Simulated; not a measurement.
Input (CCSD(T)/aug-cc-pVDZ):

Input:
```yaml
crystal:
  periodic: [false, false, false]
  atoms:
    - {symbol: C, position_ang: [2.62354131, -0.07648354, -0.62401741]}
    - {symbol: C, position_ang: [1.13919953, 0.28693350, -0.66902059]}
    - {symbol: C, position_ang: [0.33194608, -0.26907549, 0.51362469]}
    - {symbol: C, position_ang: [-1.15402277, 0.08276627, 0.49109654]}
    - {symbol: C, position_ang: [-1.77380583, 0.99377239, 1.27084056]}
    - {symbol: C, position_ang: [-1.92996567, -0.71640079, -0.54592594]}
    - {symbol: H, position_ang: [3.08549782, 0.29062395, 0.29771044]}
    - {symbol: H, position_ang: [3.18039366, 0.34716136, -1.46706227]}
    - {symbol: H, position_ang: [2.76222977, -1.16194183, -0.64532784]}
    - {symbol: H, position_ang: [0.70746977, -0.07308123, -1.60848072]}
    - {symbol: H, position_ang: [1.02400676, 1.37533049, -0.67560707]}
    - {symbol: H, position_ang: [0.48080785, -1.36486480, 0.52887713]}
    - {symbol: H, position_ang: [0.76811436, 0.12054472, 1.43944894]}
    - {symbol: H, position_ang: [-1.01292965, 1.43872784, 1.95975301]}
    - {symbol: H, position_ang: [-2.97952325, -0.42389926, -0.49862897]}
    - {symbol: H, position_ang: [-1.86075003, -1.80405817, -0.37339295]}
    - {symbol: H, position_ang: [-1.57667287, -0.55361732, -1.57687699]}
basis:
  gaussian:
    orbitals: aug-cc-pVDZ
total_charge: -1
magnetization: {spin_polarized: false}
correlation: {method: ccsd_t, electrons: outside_noble_gas}
output: {forces: true}
```

Output:

```
Functional definition: HF
integrals: 1.67 GiB planned
2353 factors; integrals over basis functions are off by at most 8.8e-4 eV
1.16 GiB of device memory are held for the factors and their scratch space
mean field: 1.48 GiB planned
mean field evaluation 1: about -6349.4613 eV, gradient 3.9e1 eV
mean field evaluation 2: about -6349.4667 eV, gradient 3.9e1 eV
mean field evaluation 4: about -6354.6206 eV, gradient 5.3e0 eV
mean field evaluation 8: about -6354.7453 eV, gradient 2.3e-1 eV
mean field evaluation 16: about -6354.7289 eV, gradient 1.4e0 eV
mean field -6354.74573048 eV, -233.5325981939 hartree, gradient 1.9e-6 eV, S^2 0.000000; 0 other end points of the search recorded, 0 dependent functions left out
6 core orbitals not correlated
reference -6354.74573048 eV, -233.5325981939 hartree; 18, 18 occupied and 213, 213 virtual orbitals, 2353 factors
densities: 11.59 GiB planned
second order -24.49224336 eV of doubles, -0.00000000 eV of singles
coupled cluster: 10.78 GiB planned
cycle   1  -25.59744077 eV  change    -1.1e0 eV  update   1.2e-1
cycle   2  -26.27647810 eV  change   -6.8e-1 eV  update   3.6e-2
cycle   3  -26.43036550 eV  change   -1.5e-1 eV  update   2.2e-2
cycle   4  -26.43562042 eV  change   -5.3e-3 eV  update   8.3e-3
cycle   5  -26.43210430 eV  change    3.5e-3 eV  update   6.4e-3
cycle   6  -26.43240198 eV  change   -3.0e-4 eV  update   3.4e-3
cycle   7  -26.43248148 eV  change   -8.0e-5 eV  update   2.0e-3
cycle   8  -26.43199493 eV  change    4.9e-4 eV  update   1.1e-3
cycle   9  -26.43191394 eV  change    8.1e-5 eV  update   4.8e-4
cycle  10  -26.43230844 eV  change   -3.9e-4 eV  update   2.3e-4
cycle  11  -26.43217019 eV  change    1.4e-4 eV  update   1.4e-4
cycle  12  -26.43213031 eV  change    4.0e-5 eV  update   7.0e-5
cycle  13  -26.43211129 eV  change    1.9e-5 eV  update   4.1e-5
cycle  14  -26.43208139 eV  change    3.0e-5 eV  update   2.5e-5
cycle  15  -26.43207461 eV  change    6.8e-6 eV  update   1.4e-5
cycle  16  -26.43207628 eV  change   -1.7e-6 eV  update   8.3e-6
cycle  17  -26.43207648 eV  change   -2.1e-7 eV  update   5.0e-6
cycle  18  -26.43207629 eV  change    2.0e-7 eV  update   3.0e-6
perturbative correction -1.03796255 eV, -0.0381444200 hartree
the calculation of the forces begins
1.16 GiB of device memory are held for the factors and their scratch space
Total energy: -6382.21576932 eV, -234.5421035011 hartree
Atom 0 at     2.623541    -0.076484    -0.624017 Å, force    -0.077473     0.004603     0.028528 eV/Å
Atom 1 at     1.139200     0.286934    -0.669021 Å, force    -0.048088    -0.007392     0.041323 eV/Å
Atom 2 at     0.331946    -0.269075     0.513625 Å, force     0.062147    -0.013916    -0.040784 eV/Å
Atom 3 at    -1.154023     0.082766     0.491097 Å, force     0.461059    -0.785996    -0.740289 eV/Å
Atom 4 at    -1.773806     0.993772     1.270841 Å, force    -0.839039     0.877829     0.676258 eV/Å
Atom 5 at    -1.929966    -0.716401    -0.545926 Å, force     0.031881    -0.041847    -0.043044 eV/Å
Atom 6 at     3.085498     0.290624     0.297710 Å, force     0.193386     0.173020     0.403369 eV/Å
Atom 7 at     3.180394     0.347161    -1.467062 Å, force     0.213096     0.181712    -0.355456 eV/Å
Atom 8 at     2.762230    -1.161942    -0.645328 Å, force     0.049388    -0.481281    -0.017734 eV/Å
Atom 9 at     0.707470    -0.073081    -1.608481 Å, force    -0.191090    -0.172761    -0.415006 eV/Å
Atom 10 at     1.024007     1.375330    -0.675607 Å, force    -0.046911     0.483796     0.004527 eV/Å
Atom 11 at     0.480808    -1.364865     0.528877 Å, force     0.019696    -0.435114     0.007226 eV/Å
Atom 12 at     0.768114     0.120545     1.439449 Å, force     0.207326     0.191999     0.432166 eV/Å
Atom 13 at    -1.012930     1.438728     1.959753 Å, force     0.236011     0.215280     0.294231 eV/Å
Atom 14 at    -2.979523    -0.423899    -0.498629 Å, force    -0.477641     0.122332     0.013421 eV/Å
Atom 15 at    -1.860750    -1.804058    -0.373393 Å, force     0.043086    -0.414944     0.111084 eV/Å
Atom 16 at    -1.576673    -0.553617    -1.576877 Å, force     0.163168     0.102681    -0.399822 eV/Å
Dipole moment:     1.760639    -0.734555    -0.894862 e Å
```
